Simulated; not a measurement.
Reactions of CH$_{4}$FGaO$_{2}$, SMILES `[OH][Ga]([OH])[CH2]F`.

Gas-phase electronic energies from the program, PBE0-D4/def2-TZVP geometries. CBS: MP2 limit from def2 TZ/QZ plus the TZ coupled-cluster correction, frozen cores. This one scheme is used for every species, atoms too. No spin–orbit coupling; open shells (•) take unrestricted orbitals. Spin–orbit coupling would lower the free atoms: a little for C, F, O; clearly for Ga. Bonds to Br, Ga, Se are less sure, by a few kJ/mol each and by 10 to 20 or more in all where they break to atoms, as the def2 sets lack core-valence functions. Scalar relativity is left out up to krypton. One conformer a species, not always the lowest.

Question: Order these by ΔE at CCSD(T)/CBS, lowest first. (Best estimate.)
A. `[OH][Ga]([OH])[CH2]F` + HBr → `[OH][Ga]([OH])[Br]` + `CF`
B. `[OH][Ga]([OH])[CH2]F` + H₂Se → `[OH][Ga]([OH])[SeH]` + `CF`
C. `[OH][Ga]([OH])[CH2]F` → `[CH2]` (triplet) + `[OH][Ga]([OH])[F]`
D. `[OH][Ga]([OH])[CH2]F` + HCl → `[OH][Ga]([OH])[Cl]` + `CF`
E. `[OH][Ga]([OH])[CH2]F` → C• + F• + Ga• + 4 H• + 2 O•
F. `[OH][Ga]([OH])[CH2]F` + CH₃OH → `C[O][Ga]([OH])[OH]` + `CF`
G. `[OH][Ga]([OH])[CH2]F` + CH₄ → `C[CH2][Ga]([OH])[OH]` + H–F

Answer: A (-1.52 eV), D (-1.39 eV), B (-1.28 eV), F (-0.75 eV), G (-0.65 eV), C (+2.93 eV), E (+33.56 eV).

Largest T1 diagnostic: 0.014, for `[OH][Ga]([OH])[F]`.

Wall times of runs on species here: PBE0-D4/def2-TZVP vibrational analysis (13 runs), 1.2 s to 2.8 min each. They ran on 2 to 4 threads of various AMD EPYC and Arm Neoverse processors (where recorded), plus one NVIDIA H100 GPU for one of the runs. Some shared hosts and GPUs; development build.
